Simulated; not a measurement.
Values are calculated unless marked as measured or tabulated.
Gd I, configuration [Xe] 4f7 5d1 6s2.

Code: a radial shooting solver on a logarithmic mesh with Libxc functionals. Model: scalar-relativistic Kohn-Sham, PBE, spin-polarised, spherical densities, point nucleus; open shells are filled with parallel spins first (spin-orbit coupling, left out, can overturn this in heavy ions).

Energy parts (hartree):
part                       energy
total                 -11271.4801
kinetic                12104.3671
electron-nucleus      -27497.6883
Hartree                 4370.7789
exchange-correlation    -248.9378

Orbitals (lengths in bohr, moments of r in powers of bohr; <r^-3> diverges for s and p1/2; r(max) is where P^2 peaks):
orbital  occ.  eigenvalue (hartree)   r(max)      <r>      <r^4>  <r^-3>
1s up       1             -1841.282  0.01392  0.02190  1.140e-06       -
1s down     1             -1841.282  0.01392  0.02190  1.140e-06       -
2s up       1             -303.9836  0.07900  0.09328  0.0001815       -
2s down     1             -303.9808  0.07900  0.09327  0.0001814       -
2p up       3             -270.4890  0.06395  0.08237  0.0001356   11430
2p down     3             -270.4870  0.06395  0.08237  0.0001356   11430
3s up       1             -67.40039   0.2243   0.2445   0.007036       -
3s down     1             -67.30411   0.2242   0.2443   0.007009       -
3p up       3             -57.02576   0.2201   0.2431   0.007383    2394
3p down     3             -56.92985   0.2200   0.2428   0.007348    2400
3d up       5             -43.32773   0.1801   0.2213   0.005901   322.9
3d down     5             -43.25387   0.1800   0.2210   0.005860   323.7
4s up       1             -13.64368   0.5157   0.5529     0.1729       -
4s down     1             -13.41795   0.5155   0.5529     0.1730       -
4p up       3             -10.22465   0.5382   0.5853     0.2267   534.9
4p down     3             -10.00053   0.5380   0.5854     0.2273   533.9
4d up       5              -5.49664   0.5591   0.6359     0.3573   60.37
4d down     5              -5.27459   0.5588   0.6369     0.3619   60.13
4f up       7              -0.38393   0.5667   0.8537      2.557   8.176
4f down     0              -0.18464   0.5694   0.9062      4.334   7.773
5s up       1              -1.87056    1.192    1.326      5.793       -
5s down     1              -1.74550    1.205    1.347      6.200       -
5p up       3              -1.03549    1.348    1.550      11.64   74.47
5p down     3              -0.93798    1.369    1.585      12.88   69.49
5d up       1              -0.10857    1.927    2.741      185.7   3.094
5d down     0              -0.06699    2.037    3.109      352.4   2.377
6s up       1              -0.15971    3.341    3.923      483.5       -
6s down     1              -0.13804    3.493    4.123      600.5       -
6p up       0              -0.05287    4.482    5.501       2063   4.281
6p down     0              -0.04280    4.743    5.913       2829   3.482

The highest occupied level is 5d up at -2.954 eV. The configuration is held as typed, so some empty levels lie below it. For comparison, the ionisation energy in NIST's Atomic Spectra Database is 6.150 eV (measured). In exact Kohn-Sham theory the highest level is minus the ionisation energy, but local and semilocal functionals leave it too shallow, through self-interaction and a potential that decays too fast; potentials with the right tail come closer. The density falls to 0.001 e/bohr^3 at r = 5.23 bohr. Spin moment in Bohr magnetons: 8.

Run time: the run behind this took 0.31 s of wall time on one thread (processor not recorded).
